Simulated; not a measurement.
Isomers of C3H7NSi, relaxed with PBE0-D4/def2-TZVP; electronic energies, one conformer each and not always the lowest. Functionals use def2-TZVPP; CBS adds triple-zeta CCSD(T) − MP2 to the MP2 limit of def2-TZVPP and def2-QZVPP.

(1) Order them by energy at frozen-core CCSD(T)/CBS, lowest first. (Estimate.)
A. `C=C1[SiH2]N1C`
B. `C[SiH](C)C#N`
C. `C=C[SiH]1CN1`
D. `NC1=C[SiH2]C1`
E. `CC[SiH2]C#N`
F. `CC([SiH3])=C=N`
G. `C[SiH2]C1C=N1`
H. `[SiH3]N=C1CC1`

(2) How do HF/CBS(def2), B2PLYP, PBE0-D4, B3LYP place them (kcal/mol, against `C[SiH](C)C#N`)? (An estimate is asked.)

Results:

(1) B (0.0 kcal/mol), E (14.0 kcal/mol), D (34.2 kcal/mol), F (47.4 kcal/mol), C (49.2 kcal/mol), H (56.0 kcal/mol), A (60.1 kcal/mol), G (63.4 kcal/mol).

(2) Computed: 
| isomer | HF/CBS(def2) | B2PLYP | PBE0-D4 | B3LYP |
| --- | --- | --- | --- | --- |
| `C[SiH2]C1C=N1` | 70.0 | 64.8 | 58.4 | 63.0 |
| `[SiH3]N=C1CC1` | 56.2 | 55.0 | 47.6 | 51.7 |
| `C=C1[SiH2]N1C` | 65.8 | 59.7 | 51.7 | 56.4 |
| `C=C[SiH]1CN1` | 56.3 | 51.1 | 43.9 | 48.6 |
| `NC1=C[SiH2]C1` | 39.8 | 35.9 | 25.2 | 34.0 |
| `CC([SiH3])=C=N` | 48.5 | 45.2 | 40.1 | 41.6 |
| `CC[SiH2]C#N` | 13.3 | 14.1 | 14.2 | 14.1 |

B3LYP here is the variant with VWN-RPA as its local correlation; programs differ in this.

Wall times of runs on species here (12 atoms): PBE0-D4/def2-TZVPP single point (8 runs), 1.2 to 2.9 s each; PBE0-D4/def2-TZVP vibrational analysis (6 runs), 71 s to 2.8 min each. They ran on 4 threads of various Arm Neoverse and Intel Xeon processors (where recorded). Some hosts were shared, so the times are rough. The program was a development build.
